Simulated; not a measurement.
Results of a calculation; reference values are marked as such.
All-electron atom: the gadolinium ion Gd4+ in [Kr] 4d10 4f6 5s1.5 5p6 5d0.5 (fractional occupations, a model configuration).

Code: a radial shooting solver on a logarithmic mesh with Libxc functionals. Model: scalar-relativistic Kohn-Sham, PBE, spin-unpolarised, spherical densities, point nucleus.

Energy parts (hartree):
total: -11267.1112
kinetic: 12100.0563
electron-nucleus: -27380.7701
Hartree: 4260.5075
exchange-correlation: -246.9048

Orbitals (lengths in bohr, moments of r in powers of bohr; <r^-3> diverges for s and p1/2):
| orbital | occ. | eigenvalue (hartree) | <r^2> | <r> | <r^-3> |
|---|---|---|---|---|---|
| 1s | 2 | -1843.102 | 0.0006547 | 0.02190 | - |
| 2s | 2 | -305.8216 | 0.01027 | 0.09328 | - |
| 2p | 6 | -272.3240 | 0.008283 | 0.08237 | 11420 |
| 3s | 2 | -69.22285 | 0.06823 | 0.2444 | - |
| 3p | 6 | -58.84768 | 0.06842 | 0.2430 | 2397 |
| 3d | 10 | -45.15795 | 0.05749 | 0.2212 | 323.2 |
| 4s | 2 | -15.36988 | 0.3435 | 0.5518 | - |
| 4p | 6 | -11.94265 | 0.3871 | 0.5836 | 538.0 |
| 4d | 10 | -7.20045 | 0.4628 | 0.6321 | 61.04 |
| 4f | 6 | -2.03788 | 0.7943 | 0.7960 | 8.840 |
| 5s | 1.5 | -3.40051 | 1.856 | 1.288 | - |
| 5p | 6 | -2.51281 | 2.407 | 1.463 | 84.98 |
| 5d | 0.5 | -1.40358 | 4.241 | 1.931 | 6.343 |

The highest occupied level is 5d at -38.193 eV. Summed over all electrons, <r^2> = 32.94 bohr^2, which gives a Langevin (diamagnetic) susceptibility term of -26.1 x 10^-6 cm^3/mol.

Time and hardware: the calculation behind this took 0.15 s on one thread of Intel Xeon Platinum 8375C. The host was shared with other jobs.
